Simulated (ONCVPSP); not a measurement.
## Pseudopotential generation for indium (In): ONCV, BLYP, fully relativistic.

Input for ONCVPSP 4.0.1:

```
# ATOM AND REFERENCE CONFIGURATION
# atsym  z   nc   nv     iexc    psfile
  In 49.00    9    2  -106131      upf
#
#   n    l    f
    1    0    2.00
    2    0    2.00
    2    1    6.00
    3    0    2.00
    3    1    6.00
    3    2   10.00
    4    0    2.00
    4    1    6.00
    4    2   10.00
    5    0    2.00
    5    1    1.00
#
# PSEUDOPOTENTIAL AND OPTIMIZATION
# lmax
    2
#
#   l,   rc,      ep,       ncon, nbas, qcut
    0    2.10    0.00    3    6    3.90
    1    2.90    0.00    4    7    2.80
    2    2.90    0.44    4    8    3.30
#
# LOCAL POTENTIAL
# lloc, lpopt,  rc(5),   dvloc0
    4    5    1.70   -1.00
#
# VANDERBILT-KLEINMAN-BYLANDER PROJECTORs
# l, nproj, debl
    0    2    0.30
    1    2    1.30
    2    3    1.90
#
# MODEL CORE CHARGE
# icmod, fcfact, rcfact
    0    0.00    0.00
#
# LOG DERIVATIVE ANALYSIS
# epsh1, epsh2, depsh
   -2.00    5.00    0.02
#
# OUTPUT GRID
# rlmax, drl
    6.00    0.01
#
# TEST CONFIGURATIONS
# ncnf
    4
# nvcnf
#   n    l    f
    2
    5    0    2.00
    5    1    0.00
#
    2
    5    0    1.00
    5    1    0.00
#
    2
    5    0    2.00
    5    1    0.50
#
    2
    5    0    1.00
    5    1    2.00
#
```

Command:

```bash
oncvpspr.x < In.dat > In.out
```

Output (shortened: citation, most of the input echo, consistency checks and plot data are left out):

```
ONCVPSP  (Optimized Norm-Conservinng Vanderbilt PSeudopotential)
relativistic version 4.0.1

#   n    l    f        energy (Ha)
    1    0    2.00    -1.0194669D+03
    2    0    2.00    -1.5259692D+02
    2    1    6.00    -1.3456260D+02    -1.4231617D+02
    3    0    2.00    -2.8943592D+01
    3    1    6.00    -2.3395009D+01    -2.4795154D+01
    3    2   10.00    -1.5767384D+01    -1.6054295D+01
    4    0    2.00    -4.3855289D+00
    4    1    6.00    -2.7846720D+00    -3.0301964D+00
    4    2   10.00    -6.6369825D-01    -6.9534819D-01
    5    0    2.00    -2.9973128D-01
    5    1    1.00    -8.7083128D-02    -9.8107810D-02

Reference configufation results
  iterations    31
  all-electron total energy (Ha)   -5.88382965D+03

Begin loop to  construct optimized pseudo wave functions
and semi-local pseudopoentials for all angular momenta

   Wellstate for l =  0  n =  6 kap= -1
     eigenvalue =   0.0003
     asymptotic potential =   0.5003
     half-point radius = 25.2020

Calculating optimized projector #   1

 for l=   0

    Fraction of norm inside rc  0.331911
    Optimizing pswf for qcut=   3.89 a_B^-1,  ecut=   7.57 Ha
    Residual kinetic energy error=  4.69D-05 Ha
 ERROR pspot:  first pseudo wave function has node,          program will stop
 ERROR pspot: try changing psp parameters for this l
```

The run stopped because the optimised pseudo-wave of the first projector has a node, so the radial equation cannot be inverted for a potential.

The run took about 0.36 s on one core of a shared server CPU.
